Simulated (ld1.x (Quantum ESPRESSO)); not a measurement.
## Configuration tests for nitrogen (N) (ultrasoft)

* Element: nitrogen (N)
* Generator: ld1.x (Quantum ESPRESSO) 7.5
* Type: ultrasoft
* Functional: PBE
* Relativity: scalar-relativistic
* Frozen core: [He]
* Valence charge: 5
* Reference configuration: 2s2 2p3
* Partial waves: 2s (bound): rcut 0.60, rcutus 0.75 bohr; 2s channel at -0.6 Ry: rcut 0.60, rcutus 0.75 bohr; 2p (bound): rcut 1.75, rcutus 2.35 bohr; 2p channel at 0.1 Ry: rcut 1.75, rcutus 2.35 bohr; 3d channel at 0.05 Ry: rcut 2.10, rcutus 2.45 bohr; 3d channel at 1.5 Ry: rcut 2.10, rcutus 2.45 bohr
* Local potential: all-electron potential smoothed inside 0.65 bohr (lloc = -2)
* Core correction: none
* Augmentation charge: built from norm-conserving waves at rcut, not smoothed further

Energies are relative to the spin-unpolarised reference configuration 2s2 2p3; without spin polarisation the order of configurations can differ from experiment.

```json
{"valence configuration": "2s2 2p2", "charge": "+1", "ΔE all-electron (eV)": "13.591", "error AE − PS (meV)": "+30"}
{"valence configuration": "2s2 2p1", "charge": "+2", "ΔE all-electron (eV)": "42.445", "error AE − PS (meV)": "+248"}
{"valence configuration": "2s2 2p0", "charge": "+3", "ΔE all-electron (eV)": "89.528", "error AE − PS (meV)": "+1128"}
{"valence configuration": "2s1 2p0", "charge": "+4", "ΔE all-electron (eV)": "167.346", "error AE − PS (meV)": "+1771"}
{"valence configuration": "2s2 2p2.5", "charge": "+0.5", "ΔE all-electron (eV)": "5.093", "error AE − PS (meV)": "+5.3"}
{"valence configuration": "2s1 2p3", "charge": "+1", "ΔE all-electron (eV)": "25.372", "error AE − PS (meV)": "+0.4"}
{"valence configuration": "2s0 2p5", "charge": "0", "ΔE all-electron (eV)": "23.041", "error AE − PS (meV)": "+207"}
```

Levels in the configuration 2s1 2p3:

| level | all-electron (eV) | pseudo (eV) |
| --- | --- | --- |
| 2s | -32.575 | -32.593 |
| 2p | -20.787 | -20.840 |

Cost: the calculation behind this took 0.83 s (wall time) on one thread (processor not recorded).
